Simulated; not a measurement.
Question: Isoelectronic series with 69 electrons, all held in the configuration [Xe] 4f13 6s2, which need not be the ground one along the series. All-electron calculation, scalar-relativistic Kohn-Sham, r2SCAN, spin-polarised, spherical densities, finite nucleus; open shells are filled with parallel spins first (spin-orbit coupling, left out, can overturn this in heavy ions); meta-GGA in the generalised Kohn-Sham scheme; Fermi nuclear charge, rms radius of each element as measured or else 0.836 A^(1/3) + 0.57 fm. Program: a radial shooting solver on a logarithmic mesh with Libxc functionals. Total energies (hartree) and mean radii <r> (bohr):

ion    E (hartree)  4f down   4f up
Tm     -13567.4051   0.8156  0.8011
Hf3+   -15075.1609   0.6467  0.6436
Re6+   -16680.5016   0.5592  0.5575
Pt9+   -18385.3915   0.4985  0.4974
Tl12+  -20192.4831   0.4523  0.4516
Po15+  -22104.7616   0.4154  0.4148
Th21+  -26259.3092   0.3590  0.3586
Np24+  -28510.7922   0.3367  0.3364
Cm27+  -30884.2593   0.3173  0.3170
Es30+  -33386.2715   0.3001  0.2999
No33+  -36023.2458   0.2848  0.2846
Db36+  -38802.7912   0.2711  0.2709
Hs39+  -41734.9566   0.2587  0.2585
Rg42+  -44827.5050   0.2474  0.2472
Fl45+  -48094.6106   0.2371  0.2369
Ts48+  -51550.7933   0.2276  0.2275

Estimate the row of Fr18+.

Answer: E (hartree) -24125.6467; 4f down 0.3849; 4f up 0.3844.

Cost: 17 timed runs behind this took 0.31 to 5.9 s of wall time each (median 0.34 s), on one thread of Arm Neoverse N1. The hosts were shared, so the times are rough.
